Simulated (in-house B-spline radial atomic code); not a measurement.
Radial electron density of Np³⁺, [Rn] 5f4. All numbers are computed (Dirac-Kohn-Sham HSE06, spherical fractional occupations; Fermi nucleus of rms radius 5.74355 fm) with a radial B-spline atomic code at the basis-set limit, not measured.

Caution: exact exchange at fractional occupations of open shells leaves self-interaction of up to several eV.

Columns: r (bohr), 4πr²n(r) (electrons per bohr), bar.

```
0.000268    3.798 #
0.000333    5.256 #
0.000415     7.25 ##
0.000516    9.895 ##
0.000643    13.45 ###
  0.0008     18.1 ####
0.000995    24.14 ######
 0.00124    31.96 ########
 0.00154    41.63 ##########
 0.00192     53.7 #############
 0.00239    67.92 #################
 0.00297    83.94 ####################
  0.0037    101.3 #########################
 0.00461    118.3 #############################
 0.00573    132.7 ################################
 0.00714    142.3 ###################################
 0.00889    145.1 ###################################
  0.0111    140.8 ##################################
  0.0138    132.7 ################################
  0.0171    127.2 ###############################
  0.0213    131.2 ################################
  0.0265    147.6 ####################################
   0.033    169.4 #########################################
  0.0411    180.6 ############################################
  0.0512    170.7 ##########################################
  0.0637      151 #####################################
  0.0793    147.7 ####################################
  0.0987    166.8 #########################################
   0.123    174.2 ##########################################
   0.153    144.1 ###################################
    0.19    111.3 ###########################
   0.237      116 ############################
   0.295      127 ###############################
   0.367      100 ########################
   0.457    59.63 ###############
   0.569    42.77 ##########
   0.708    38.12 #########
   0.881    28.17 #######
     1.1    17.88 ####
    1.37    12.33 ###
     1.7    8.289 ##
    2.11    4.299 #
    2.63    1.498 
    3.28   0.3348 
    4.08  0.04769 
    5.08 0.004033 
    6.32 0.0002047
```

On this grid the curve has 4 maxima, near 0.00889, 0.0411, 0.123, 0.295 bohr.

The 5f7/2 radial function P(r) = rR(r), positive near the nucleus, with its small component Q(r) (sign convention: Q ≈ (P' + κP/r)/2c):

```json
{"r (bohr)": "0.0213", "P": "0.001672", "Q": "-0.0001328"}
{"r (bohr)": "0.033", "P": "0.007354", "Q": "-0.0005664"}
{"r (bohr)": "0.0512", "P": "0.02874", "Q": "-0.002126"}
{"r (bohr)": "0.0793", "P": "0.09358", "Q": "-0.006571"}
{"r (bohr)": "0.123", "P": "0.2368", "Q": "-0.01568"}
{"r (bohr)": "0.19", "P": "0.4101", "Q": "-0.02582"}
{"r (bohr)": "0.295", "P": "0.3783", "Q": "-0.02537"}
{"r (bohr)": "0.457", "P": "-0.0799", "Q": "-0.008941"}
{"r (bohr)": "0.708", "P": "-0.6926", "Q": "0.008625"}
{"r (bohr)": "1.1", "P": "-0.8966", "Q": "0.01245"}
{"r (bohr)": "1.7", "P": "-0.65", "Q": "0.007329"}
{"r (bohr)": "2.63", "P": "-0.2986", "Q": "0.002638"}
{"r (bohr)": "4.08", "P": "-0.07548", "Q": "0.0005457"}
{"r (bohr)": "6.32", "P": "-0.007035", "Q": "4.496e-05"}
```

Timing: the run behind this took 11 s (wall time) on one thread (processor not recorded).
